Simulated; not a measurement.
All-electron atom: the fluorine ion F3+ in [He] 2s1.5 2p2.5 (fractional occupations, a model configuration).

Method: scalar-relativistic Kohn-Sham, PBE, spin-polarised, spherical densities, point nucleus; open shells are filled with parallel spins first; computed with a radial shooting solver on a logarithmic mesh with Libxc functionals.

Energy parts (eV):
part                     energy
total                 -2593.180
kinetic                2594.213
electron-nucleus      -5808.907
Hartree                 856.373
exchange-correlation   -234.860

Orbitals (lengths in bohr, moments of r in powers of bohr; <r^-3> diverges for s and p1/2):
1s up: occ. 1; eigenvalue (eV) -740.9957; <r^2> 0.04197; <r^4> 0.004599; <1/r> 8.631
1s down: occ. 1; eigenvalue (eV) -737.6200; <r^2> 0.04166; <r^4> 0.004518; <1/r> 8.650
2s up: occ. 1; eigenvalue (eV) -93.9040; <r^2> 0.8946; <r^4> 1.417; <1/r> 1.676
2s down: occ. 0.5; eigenvalue (eV) -84.8018; <r^2> 0.9531; <r^4> 1.641; <1/r> 1.628
2p up: occ. 2.5; eigenvalue (eV) -75.4990; <r^2> 0.8292; <r^4> 1.415; <r^-3> 12.14; <1/r> 1.579
2p down: occ. 0; eigenvalue (eV) -66.3983; <r^2> 0.9076; <r^4> 1.749; <r^-3> 11.62; <1/r> 1.537
3s up: occ. 0; eigenvalue (eV) -27.0514; <r^2> 6.788; <r^4> 69.18; <1/r> 0.5774

The highest occupied level is 2p up at -75.499 eV. The density falls to 0.001 e/bohr^3 at r = 2.25 bohr. Spin moment in Bohr magnetons: 3.

Cost: the calculation behind this took 0.13 s of wall time on one thread (processor not recorded).
